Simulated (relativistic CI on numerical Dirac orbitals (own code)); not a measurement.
Computed by Dirac-Coulomb-Breit CI, separate exchange-only KLI orbitals for each configuration, QED by a radiative potential, unscaled Slater integrals (own radial code, finite nucleus).

The strongest absorption lines from the ground level of an ion, among the configurations computed and to levels below about 3650 eV (vacuum wavelength in nm, gf): 0.93230 (0.0034), 0.93592 (0.0037), 1.2818 (1.6), 1.3055 (0.012), 1.3100 (1.7), 1.3484 (0.013), 1.3843 (0.002), 1.3915 (0.43).

Problem. Which ion is it?
A. Cn⁸⁸⁺
B. Db⁸³⁺
C. Db⁸¹⁺
D. Pa⁶⁷⁺

Solution. C. Db⁸¹⁺ has 24 electrons and the ground level 3s2 3p6 3d6 3F_4; the strongest line goes to 3s2 3p5 3d7 3F°_4. The pattern of lines fixes the number of electrons, and along that sequence the line energies rise steadily with the charge (about as its square where n changes within one kind of shell, about linearly where n is kept but much faster in heavy ions where fine structure, which grows about as Z⁴, sets the gap, and irregularly where shells cross), which fixes Z. Configurations outside the model, such as inner-shell arrays, can give stronger lines. At this charge energies of transitions that change n are usually good to better than 1 %, and those within a shell (Δn = 0) to a few per cent.

LS names give the leading component of a level, which can be under half, so a name can repeat, a term be missing and a line seem to break the LS rules.

Run time: the run behind this needed 1.5 s of wall time on one thread (processor not recorded).
